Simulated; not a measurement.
Reactions of C$_{2}$H$_{5}$Cl$_{2}$Ga (`C[CH2][Ga]([Cl])[Cl]`).

Gas-phase electronic energies from the program, PBE0-D4/def2-TZVP geometries. CCSD(T)/CBS is the MP2 limit (def2-TZVPP, def2-QZVPP) plus CCSD(T) − MP2 in def2-TZVPP, frozen cores. This one scheme is used for every species, atoms too. DFT in def2-TZVPP. B3LYP here is the variant with VWN-RPA as its local correlation; programs differ in this. No spin–orbit coupling; open shells (•) take unrestricted orbitals. Spin–orbit coupling would lower the free atoms: a little for Cl. Bonds to Ga are less sure, by a few kJ/mol each and by 10 to 20 or more in all where they break to atoms, as the def2 sets lack core-valence functions. Scalar relativity is left out up to krypton. Each species was taken in one conformer, which may not be the lowest.

| reaction | CCSD(T)/CBS(def2) (kcal/mol) |
| --- | --- |
| `C[CH2][Ga]([Cl])[Cl]` → Cl• + `C[CH2][Ga][Cl]`• | 107.5 |
| `C[CH2][Ga]([Cl])[Cl]` + `C[Si](C)(C)[Al]([F])[F]` → `C[Si](C)(C)[Ga]([Cl])[Cl]` + `C[CH2][Al]([F])[F]` | -6.7 |
| `C[CH2][Ga]([Cl])[Cl]` + `B[SiH2]O` → `B[SiH2]OCC` + `[Cl][GaH][Cl]` | ? |
| `C[CH2][Ga]([Cl])[Cl]` + `O=C(O)O[SiH3]` → `[SiH3][O][Ga]([Cl])[Cl]` + `CCC(=O)O` | -14.8 |
| `C[CH2][Ga]([Cl])[Cl]` + H₂ → `[CH3][Ga]([Cl])[Cl]` + CH₄ | -18.5 |

**Question.** Fill in the missing values. (Best estimate.)

**Answer.** The calculation gave: `C[CH2][Ga]([Cl])[Cl]` + `B[SiH2]O` → `B[SiH2]OCC` + `[Cl][GaH][Cl]`: +19.1 kcal/mol.

Largest T1 diagnostic: 0.014, for `O=C(O)O[SiH3]`.

Wall-clock times of runs on species here (2 to 16 atoms): CCSD(T)/def2-QZVPP single point (2 runs), 0.15 to 4.8 s each on 2 threads; PBE0-D4/def2-TZVP vibrational analysis (14 runs), 0.15 s to 3.9 min each on 2 to 4 threads, plus one NVIDIA H100 GPU for 2 of the runs. They ran on various AMD EPYC and Arm Neoverse processors (where recorded). Some hosts and some GPUs were shared, and the program was a development build.
